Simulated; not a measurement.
Someone proposes this structure and relaxes it. Sn2Br2, start arrangement: one intended bridge.

```xyz
4

Sn    -0.2831     0.0000    -2.3008
Sn    -0.2831     0.0000     0.4792
Br    -1.5781     0.0000     2.7325
Br     2.1443     0.0000    -0.9108
```
Charge 0, spin multiplicity 1.

Level of theory: PBE0-D3(BJ)/def2-TZVP with def2 ECPs, restricted as run.

After 9 energy evaluations the energy has fallen by 14.6 kcal/mol and the network of the start is kept, and the end is planar, 4 bonds (1 Br with 1 neighbour, 1 Br with 2 neighbours, 1 Sn with 2 neighbours, 1 Sn with 3 neighbours). The end point (Cs): first-order saddle, 43i cm⁻¹. The lowest imaginary mode moves mainly Sn2, Br3, Sn1. The symmetry of the start probably held the run here.
Pushed off the saddle, the structure relaxes by a further 33.2 kcal/mol and now the atoms rearrange to a network that is three-dimensional, 5 bonds (2 Br with 2 neighbours, 2 Sn with 3 neighbours). Newly counted as bonds: Sn1–Br3 (5.10 → 2.76 Å). The end point (C2v): minimum.

Final geometry:
```xyz
4

Sn    -0.4297     0.9300    -1.2585
Sn    -0.5647    -1.4816     0.2652
Br    -0.8719     0.9873     1.4694
Br     1.8663    -0.3952    -0.4760
```

Spin–orbit coupling is left out, which matters for heavy atoms. Bonds are judged by distance (1.2 times the sum of covalent radii, 1.32 for bridging hydrogen, 1.5 where pieces are held stiffly; atoms across a flat four-ring of two O, N, S or halogen bridges, and doubly bridged s-block atoms, are not joined).
